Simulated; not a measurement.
**Question.** Name a neutral molecule of C, F and H with HOMO–LUMO gap (ωB97M-V/def2-TZVPP) between 10.05 and 10.35 eV and HOMO energy (PBE0/def2-TZVPP) between -7.30 and -7.00 eV (PBE0-D4/def2-TZVP geometry).

**Answer.** `C=C(F)/C(F)=C/F` (10.19 eV, -7.16 eV); `C=CC(=C)F` (10.11 eV, -7.01 eV); `C=C(F)C(=C)F` (10.24 eV, -7.26 eV); `C=C(F)C(F)=C(F)F` (10.20 eV, -7.10 eV). Other molecules can fit too; these were computed, each in one conformer that needn't be the lowest.

Wall-clock times of runs on species here: PBE0-D4/def2-TZVP vibrational analysis (4 runs), 92 s to 3 min each. They ran on 4 to 8 threads of Arm Neoverse V1 or Intel Xeon Platinum 8488C. Shared hosts; development build.
